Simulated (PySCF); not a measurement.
Isomers of C7H17N, mass 115.136 u with the commonest isotopes. Computed with PBE0-D3(BJ)/def2-SVP geometry optimisation, gas phase in PySCF. One conformer each, none proved a minimum here; rigid rotors.

**Question.** Order these by radius of gyration √(Σ m r²/M), largest first.
A. `[CH3:1][CH2:2][C:3]([CH3:4])([CH3:5])[N:6]([CH3:7])[CH3:8]` with C1–C2–C3–C4 -177°, C2–C3–N6–C7 -60°
B. `[CH3:1][CH:2]([CH3:3])[CH:4]([NH2:5])[CH:6]([CH3:7])[CH3:8]` with C1–C2–C4–N5 65°, C2–C4–N5–H 59° and -60°, C2–C4–C6–C7 -48°
C. `[CH3:1][CH:2]([CH3:3])[CH2:4][CH2:5][N:6]([CH3:7])[CH3:8]` with C1–C2–C4–C5 -59°, C2–C4–C5–N6 -51°, C4–C5–N6–C7 166° (dimethylisoamylamine)

**Answer.** C (2.209 Å), B (2.075 Å), A (1.927 Å).

**Question.** Order these by rotational constant C, largest first.
A. `[CH3:1][CH:2]([CH3:3])[CH:4]([NH2:5])[CH:6]([CH3:7])[CH3:8]` with C1–C2–C4–N5 65°, C2–C4–N5–H 59° and -60°, C2–C4–C6–C7 -48°
B. `[CH3:1][CH:2]([CH3:3])[CH2:4][CH2:5][N:6]([CH3:7])[CH3:8]` with C1–C2–C4–C5 -59°, C2–C4–C5–N6 -51°, C4–C5–N6–C7 166° (dimethylisoamylamine)
C. `[CH3:1][N:2]([CH3:3])[CH2:4][C:5]([CH3:6])([CH3:7])[CH3:8]` with C1–N2–C4–C5 -114°
D. `[CH3:1][CH2:2][C:3]([CH3:4])([CH3:5])[N:6]([CH3:7])[CH3:8]` with C1–C2–C3–C4 -177°, C2–C3–N6–C7 -60° (dimethyl-1,1-dimethylpropylamine)

**Answer.** D (1490 MHz), C (1176 MHz), A (1145 MHz), B (985.8 MHz).

**Question.** Order these by out-of-plane moment Σ m c² = (Ia + Ib − Ic)/2, largest first.
A. `[CH3:1][N:2]([CH3:3])[CH2:4][C:5]([CH3:6])([CH3:7])[CH3:8]` with C1–N2–C4–C5 -114°
B. `[CH3:1][CH:2]([CH3:3])[CH2:4][CH2:5][N:6]([CH3:7])[CH3:8]` with C1–C2–C4–C5 -59°, C2–C4–C5–N6 -51°, C4–C5–N6–C7 166° (dimethylisoamylamine)
C. `[CH3:1][CH:2]([CH3:3])[CH:4]([NH2:5])[CH:6]([CH3:7])[CH3:8]` with C1–C2–C4–N5 65°, C2–C4–N5–H 59° and -60°, C2–C4–C6–C7 -48°
D. `[CH3:1][CH2:2][C:3]([CH3:4])([CH3:5])[N:6]([CH3:7])[CH3:8]` with C1–C2–C3–C4 -177°, C2–C3–N6–C7 -60°

**Answer.** D (88.52 u·Å²), A (61.00 u·Å²), C (54.29 u·Å²), B (49.39 u·Å²).

```csv
SMILES,point group,Ia (u·Å²),Ib (u·Å²),Ic (u·Å²),κ,μa (D),μb (D),μc (D)
CC(C)C(N)C(C)C,C1,181.05,369.06,441.54,-0.73,1.17,0.48,0.20
CC(C)CCN(C)C,C1,149.22,462.22,512.66,-0.91,0.47,0.14,0.18
CCC(C)(C)N(C)C,C1,221.47,294.71,339.14,-0.43,0.23,0.26,0.30
CN(C)CC(C)(C)C,Cs,166.99,384.68,429.67,-0.85,0.35,0.00,0.37
```

Cost: 4 timed runs behind this (PBE0-D3(BJ)/def2-SVP geometry optimisation; inputs of 25 atoms) needed 77 s to 2.7 min of wall time each, on one thread of Arm Neoverse V2 or Intel Xeon Platinum 8488C (where recorded). Some hosts were shared with other jobs.
